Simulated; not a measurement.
The numbers below are computed, except where a source is named.
Tb2+, 63 electrons, occupied as [Xe] 4f9 (the NIST ground configuration).

Code: a radial shooting solver on a logarithmic mesh with Libxc functionals. Model: Dirac Kohn-Sham, BLYP, spin-unpolarised, spherical densities, point nucleus; open shells fill j = l - 1/2 first.

Energy parts (hartree):
total: -11719.1161
kinetic: 12819.4357
electron-nucleus: -28819.4997
Hartree: 4538.7400
exchange-correlation: -257.7921

Orbitals (lengths in bohr, moments of r in powers of bohr):
1s1/2: occ. 2; eigenvalue (hartree) -1904.550; <r^4> 1.063e-06
2s1/2: occ. 2; eigenvalue (hartree) -315.9564; <r^4> 0.0001674
2p1/2: occ. 2; eigenvalue (hartree) -300.2735; <r^4> 0.0001033
2p3/2: occ. 4; eigenvalue (hartree) -272.8251; <r^4> 0.0001370
3s1/2: occ. 2; eigenvalue (hartree) -70.44511; <r^4> 0.006467
3p1/2: occ. 2; eigenvalue (hartree) -63.62902; <r^4> 0.005860
3p3/2: occ. 4; eigenvalue (hartree) -57.96351; <r^4> 0.007235
3d3/2: occ. 4; eigenvalue (hartree) -46.22463; <r^4> 0.005196
3d5/2: occ. 6; eigenvalue (hartree) -44.98846; <r^4> 0.005546
4s1/2: occ. 2; eigenvalue (hartree) -14.34161; <r^4> 0.1598
4p1/2: occ. 2; eigenvalue (hartree) -11.67270; <r^4> 0.1816
4p3/2: occ. 4; eigenvalue (hartree) -10.41078; <r^4> 0.2246
4d3/2: occ. 4; eigenvalue (hartree) -6.01822; <r^4> 0.3221
4d5/2: occ. 6; eigenvalue (hartree) -5.79047; <r^4> 0.3453
4f5/2: occ. 6; eigenvalue (hartree) -0.62410; <r^4> 3.739
4f7/2: occ. 3; eigenvalue (hartree) -0.59525; <r^4> 4.193
5s1/2: occ. 2; eigenvalue (hartree) -2.24676; <r^4> 5.858
5p1/2: occ. 2; eigenvalue (hartree) -1.52913; <r^4> 10.10
5p3/2: occ. 4; eigenvalue (hartree) -1.36679; <r^4> 13.18

The highest occupied level is 4f7/2 at -16.198 eV. For comparison, the ionisation energy in NIST's Atomic Spectra Database is 21.82 eV (semi-empirical). In exact Kohn-Sham theory the highest level is minus the ionisation energy, but local and semilocal functionals leave it too shallow, through self-interaction and a potential that decays too fast; potentials with the right tail come closer. Summed over all electrons, <r^2> = 39.05 bohr^2, which gives a Langevin (diamagnetic) susceptibility term of -30.9 x 10^-6 cm^3/mol. The density falls to 0.001 e/bohr^3 at r = 3.45 bohr.

Beside tabulated values, note that spin-unpolarised runs miss the spin-polarisation part of the exchange energy of open shells.

Time and hardware: the calculation behind this took 0.23 s of wall time on one thread of Arm Neoverse N1. The host was shared, so the time is rough.
